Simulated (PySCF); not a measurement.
Solvent effects on NMR parameters

Bonds (- single, = double, # triple, : aromatic): C1-S2, S2-C3, C3:C4, C4:C5, C5:C6, C6:C7, C7:C8, C8-F9, C8:C3. C1 carries H10, H11, H12; C4 carries H13; C5 carries H14; C6 carries H15; C7 carries H16.

GIAO PBE0/pcSseg-1 in PySCF 2.14 on one PBE0-D3(BJ)/def2-SVP conformer, non-relativistic, equivalent nuclei averaged. Solvents enter as an IEF-PCM continuum (methanol with ε = 32.6, water with ε = 78.4) around the gas-phase geometry. Shifts are referred to TMS, CS2, CFCl3 computed in the same medium.

Gas phase, δ in ppm: C8 165.4, C3 135.4, C6 129.3, C5 129.2, C4 127.1, C7 119.5, C1 16.0, S2 -20.8, F9 -113.6, H14 7.21, H15 7.13, H16 7.07, H13 6.82, H10/H11/H12 2.23. Dipole moment 2.57 D.

Problem. How does each δ change in the continuum?

Solution. 
```csv
atoms,environment,"Δδ, methanol","Δδ, water"
C8,aromatic carbon bearing fluorine,+0.5,+0.5
C3,aromatic carbon bearing sulfur,-0.3,-0.3
C6,aromatic CH,+2.3,+2.4
C5,aromatic CH,+2.5,+2.6
C4,aromatic CH,+3.0,+3.1
C7,aromatic CH,+1.3,+1.3
C1,methyl carbon bonded to S,+0.2,+0.3
S2,sulfide sulfur,-11.5,-11.9
F9,aryl fluorine,-4.2,-4.3
H14,hydrogen on an aromatic CH,+0.31,+0.32
H15,hydrogen on an aromatic CH,+0.29,+0.30
H16,hydrogen on an aromatic CH,+0.26,+0.27
H13,hydrogen on an aromatic CH,+0.43,+0.44
H10/H11/H12,hydrogen on a methyl carbon bonded to S,+0.24,+0.25
```

Changes are relative to the gas phase. The dipole moment becomes 3.56 D in methanol, 3.60 D in water.

Problem. Which nuclei move most (in ppm), and what does the model miss?

Solution. S2 (sulfide sulfur, -11.9 ppm) in water. A continuum only polarises the solute; specific hydrogen bonds, the anisotropy of aromatic solvents and changes of geometry or conformer are outside it.

Time and hardware: 3 timed runs behind this (PBE0/pcSseg-1 NMR shielding; inputs of 16 atoms) took 21 to 27 s of wall time each, on one thread (processor not recorded).
